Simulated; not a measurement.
Ideal-gas functions of `C[SiH]1[AlH][Se]1` at 800 K and 1 bar, from a frequency run at PBE0-D4/def2-TZVP.

Molar mass 151.08 g/mol, point group C1 (symmetry number 1), electronic degeneracy 1, moments of inertia 136.724, 243.21, 342.39 u Å². Harmonic wavenumbers (cm⁻¹, unscaled): 139, 146, 167, 291, 348, 411, 477, 481, 617, 661, 725, 784, 900, 1267, 1441, 1446, 1960, 2195, 3047, 3130, 3149.

Use S(trans) = R[1.5 ln M + 2.5 ln T − 1.1517]; rotational temperatures θ = 24.2544 K / I; S(rot) = R[ln(√π/σ · √(T³/θAθBθC)) + 1.5]; for each mode x = 1.438777 ν̃/T, S = R[x/(eˣ − 1) − ln(1 − e⁻ˣ)] and H = RT x/(eˣ − 1); 1 cm⁻¹ = 0.0119627 kJ/mol; R = 8.31446 J/(mol·K).

Task: By hand: the entropy, in J/(mol·K).

Result: Translation 192.0. Rotation: θ = 0.1774, 0.0997, 0.0708 K, giving 128.4. Vibration, mode by mode: 19.86, 19.46, 18.35, 13.79, 12.35, 11.01, 9.84, 9.77, 7.86, 7.35, 6.67, 6.11, 5.16, 3.06, 2.39, 2.38, 1.14, 0.81, 0.23, 0.20, 0.19, in all 158.0. Electronic 0.0. Sum 478.4 J/(mol·K).

Task: By hand: H − E and G − E in kJ/mol, counted from the electronic energy.

Result: Zero-point energy ½ × 23782 × 0.0119627 = 142.2; thermal vibration 62.3; translation, rotation and pV give 4 RT = 26.6. H − E = 231.1 kJ/mol, and G − E = 231.1 − 800 × 478.4/1000 = -151.6 kJ/mol.

Vibration gives 33 % of the entropy, 39.3 J/(mol·K) of it from the modes under 150 cm⁻¹: soft modes count most, and the harmonic formula is weakest for them. The sum counts one conformer and one mirror image; others add a mixing term.

Wall times of runs on this molecule (9 atoms): PBE0-D4/def2-TZVP relaxation, 26 s; PBE0-D4/def2-TZVP vibrational analysis, 2.4 min. They ran on 4 threads of Intel Xeon Platinum 8259CL (where recorded). Some hosts were shared, and the program was a development build.
